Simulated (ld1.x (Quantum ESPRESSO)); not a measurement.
# Scattering properties, ultrasoft potential for H

- Element: hydrogen
- Generator: ld1.x (Quantum ESPRESSO) 7.5
- Type: ultrasoft
- Functional: PBE
- Relativity: scalar-relativistic
- Frozen core: none
- Valence charge: 1
- Reference configuration: 1s1
- Partial waves: 1s (bound): rcut 1.00, rcutus 1.20 bohr; 1s channel at -0.05 Ry: rcut 1.00, rcutus 1.20 bohr; 2p channel at 0.4 Ry: rcut 1.10, rcutus 1.15 bohr
- Local potential: all-electron potential smoothed inside 1.15 bohr (lloc = -1)
- Core correction: none
- Augmentation charge: built from norm-conserving waves at rcut, not smoothed further

The phase is arctan(r·u′/u) with u = r·R(r), unwrapped; energies in Ry, scanned from -2 to 5 Ry. A pole is an energy at which the radial function vanishes at the test radius. The pseudo phase is shifted by a multiple of π to meet the all-electron one at the reference energy, and phase errors are pseudo minus all-electron; the curves can meet again beyond the range given. Levels narrower than the energy grid can be missing from the lists of poles.

```tsv
channel	radius (bohr)	reference energy (Ry)	poles, all-electron	poles, pseudo	unbroken range about the reference energy with phases within 0.05 rad	phase error 1 Ry above the reference energy (rad)
s	1.29	-0.48	2.48	2.48	the whole range	-0.000
p	1.29	0.40	none	none	the whole range	+0.000
```

Phases in the p channel:

| E (Ry) | all-electron | pseudo |
| --- | --- | --- |
| -2.00 | 1.147 | 1.147 |
| -1.52 | 1.119 | 1.119 |
| -1.04 | 1.085 | 1.085 |
| -0.56 | 1.044 | 1.044 |
| -0.08 | 0.993 | 0.993 |
| 0.40 | 0.929 | 0.929 |
| 0.88 | 0.845 | 0.845 |
| 1.36 | 0.735 | 0.735 |
| 1.84 | 0.585 | 0.585 |
| 2.32 | 0.380 | 0.381 |
| 2.80 | 0.112 | 0.114 |
| 3.28 | -0.201 | -0.199 |
| 3.76 | -0.508 | -0.504 |
| 4.24 | -0.762 | -0.758 |
| 4.72 | -0.954 | -0.950 |

Cost: the calculation behind this took 0.31 s of wall time on one thread (processor not recorded).
